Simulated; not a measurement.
The numbers below are computed, except where a source is named.
Isoelectronic series with 5 electrons, all held in the configuration [He] 2s2 2p1, which need not be the ground one along the series. Level of theory: non-relativistic Kohn-Sham, PBE, spin-unpolarised, spherical densities, point nucleus (a radial shooting solver on a logarithmic mesh with Libxc functionals). Total energies (hartree) and orbital eigenvalues (eV):

| ion | E (hartree) | 2p | 2s |
|---|---|---|---|
| B | -24.59558 | -3.6087 | -9.4387 |
| Al8+ | -203.72952 | -304.9060 | -333.4320 |
| Sc16+ | -558.91499 | -1043.216 | -1094.008 |
| Cu24+ | -1090.10637 | -2217.087 | -2290.057 |
| Rb32+ | -1797.29968 | -3826.399 | -3921.512 |
| Rh40+ | -2680.49385 | -5871.119 | -5988.359 |
| I48+ | -3739.68851 | -8351.236 | -8490.593 |
| Pm56+ | -4974.8834 | -11266.74 | -11428.21 |
| Tm64+ | -6386.0786 | -14617.64 | -14801.22 |
| Ir72+ | -7973.2738 | -18403.92 | -18609.60 |
| Np88+ | -11675.6646 | -27282.63 | -27532.52 |
| Md96+ | -13790.8601 | -32375.06 | -32647.06 |
| Mt104+ | -16082.0556 | -37902.88 | -38196.97 |
| Ts112+ | -18549.2512 | -43866.08 | -44182.27 |

Estimate the row of At80+.

Answer. E (hartree) -9736.4692; 2p -22625.58; 2s -22853.37.

Run times: 15 timed runs behind this took 0.03 to 0.04 s of wall time each (median 0.04 s), on one thread (processor not recorded).
